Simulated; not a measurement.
Relaxation of B₈C with RKS PBE0-D4/def2-SVP.

```sh
$ dft run in.yaml --threads 2 --pin off --events-out ev --progress --plain --max-ram 32768MiB --backend cpu
```

```yaml
crystal:
  periodic: [false, false, false]
  atoms:
    - {symbol: C, position_ang: [-0.763350, 1.405840, 0.012910]}
    - {symbol: B, position_ang: [0.564810, 1.896700, -0.020150]}
    - {symbol: B, position_ang: [1.833680, 1.058750, -0.043880]}
    - {symbol: B, position_ang: [-0.631790, -1.772340, 0.021990]}
    - {symbol: B, position_ang: [-1.900380, 0.561460, 0.039490]}
    - {symbol: B, position_ang: [1.839130, -0.450340, -0.039540]}
    - {symbol: B, position_ang: [-1.901860, -0.958390, 0.043940]}
    - {symbol: B, position_ang: [0.880510, -1.630420, -0.018440]}
    - {symbol: B, position_ang: [0.079250, -0.111260, 0.003680]}
basis:
  gaussian: {orbitals: def2-SVP}
hamiltonian: {xc: pbe0, dispersion: d4}
scf: {lower_state_search: "off"}
output: {orbitals: {seedname: orbitals}}
relax: {f_tol: 0.02, max_steps: 100}
```

Run time 21 s (2 threads of AMD EPYC 7R13 on a shared host).

Positions (Å) and forces (eV/Å) at steps 1, 2, 3, 4, 5, 6, 7 of 7:

```xyz
9
step=1 energy=-6426.1222 eV
C    -0.763    1.406    0.013   -0.236    0.521    0.002
B     0.565    1.897   -0.020   -1.428   -0.238    0.042
B     1.834    1.059   -0.044    0.659    0.063   -0.011
B    -0.632   -1.772    0.022    0.060   -1.044   -0.008
B    -1.900    0.561    0.039    0.953    1.071   -0.019
B     1.839   -0.450   -0.040    0.861   -0.625   -0.022
B    -1.902   -0.958    0.044   -0.437   -0.522    0.021
B     0.881   -1.630   -0.018    0.440   -0.771    0.010
B     0.079   -0.111    0.004   -0.872    1.545   -0.015
9
step=2 energy=-6426.2515 eV
C    -0.777    1.433    0.013   -0.224    0.427    0.003
B     0.546    1.897   -0.018   -0.263   -0.353    0.009
B     1.835    1.054   -0.044    0.099    0.028   -0.002
B    -0.628   -1.797    0.020   -0.145   -0.554    0.004
B    -1.890    0.578    0.039    0.425    0.038   -0.006
B     1.856   -0.466   -0.040    0.553   -0.183   -0.012
B    -1.899   -0.962    0.046   -0.074   -0.062    0.001
B     0.889   -1.644   -0.016    0.244   -0.445    0.000
B     0.068   -0.093    0.000   -0.617    1.104    0.001
9
step=3 energy=-6426.3415 eV
C    -0.799    1.475    0.013   -0.159    0.257    0.002
B     0.533    1.887   -0.017    0.391   -0.274   -0.012
B     1.830    1.043   -0.044   -0.152   -0.033    0.002
B    -0.628   -1.830    0.018   -0.033   -0.073    0.007
B    -1.874    0.584    0.040    0.022   -0.458    0.000
B     1.882   -0.483   -0.041    0.073   -0.015    0.001
B    -1.885   -0.964    0.046    0.122    0.109   -0.009
B     0.897   -1.659   -0.013   -0.009    0.015   -0.009
B     0.044   -0.051   -0.003   -0.256    0.472    0.018
9
step=4 energy=-6426.3415 eV rejected
C    -0.804    1.488    0.012   -0.127    0.179   -0.009
B     0.544    1.857   -0.030    0.111    0.017    0.055
B     1.849    1.037   -0.035   -0.077    0.113    0.020
B    -0.636   -1.850    0.076    0.107   -0.088   -0.281
B    -1.846    0.555    0.047   -0.075   -0.040   -0.072
B     1.894   -0.483   -0.020   -0.050   -0.130   -0.182
B    -1.883   -0.985    0.018   -0.127    0.166    0.172
B     0.868   -1.620   -0.072    0.220   -0.178    0.309
B     0.014    0.000    0.003    0.017   -0.040   -0.013
9
step=5 energy=-6426.3698 eV
C    -0.813    1.501    0.013   -0.025    0.044    0.001
B     0.535    1.867   -0.018    0.140   -0.050   -0.005
B     1.829    1.032   -0.044   -0.051    0.001    0.001
B    -0.627   -1.843    0.019   -0.024   -0.037    0.003
B    -1.857    0.572    0.040   -0.021   -0.142    0.000
B     1.889   -0.490   -0.041    0.043   -0.003    0.000
B    -1.874   -0.969    0.045    0.029    0.034   -0.003
B     0.893   -1.653   -0.014   -0.004    0.002   -0.004
B     0.024   -0.018   -0.001   -0.088    0.150    0.006
9
step=6 energy=-6426.3712 eV
C    -0.816    1.510    0.013   -0.019    0.031    0.000
B     0.537    1.868   -0.018   -0.034   -0.028    0.001
B     1.821    1.024   -0.044    0.057    0.048   -0.002
B    -0.623   -1.856    0.020    0.006   -0.001   -0.001
B    -1.857    0.574    0.040    0.039    0.003   -0.001
B     1.894   -0.495   -0.041   -0.002   -0.012    0.000
B    -1.854   -0.964    0.044   -0.059   -0.013    0.001
B     0.895   -1.655   -0.015   -0.014    0.016    0.000
B     0.003   -0.007    0.000    0.026   -0.043    0.002
9
step=7 energy=-6426.3722 eV
C    -0.815    1.508    0.013    0.000    0.002    0.000
B     0.539    1.863   -0.018    0.008   -0.002    0.000
B     1.831    1.030   -0.044    0.001    0.008    0.000
B    -0.626   -1.852    0.020    0.002   -0.002    0.000
B    -1.853    0.570    0.040   -0.003   -0.005    0.000
B     1.892   -0.491   -0.041    0.001   -0.002    0.000
B    -1.865   -0.968    0.045   -0.007    0.000    0.000
B     0.892   -1.650   -0.015   -0.001    0.001    0.000
B     0.005   -0.010    0.000    0.000    0.000    0.000
```

The structure comes from a short search, and lower isomers may exist.
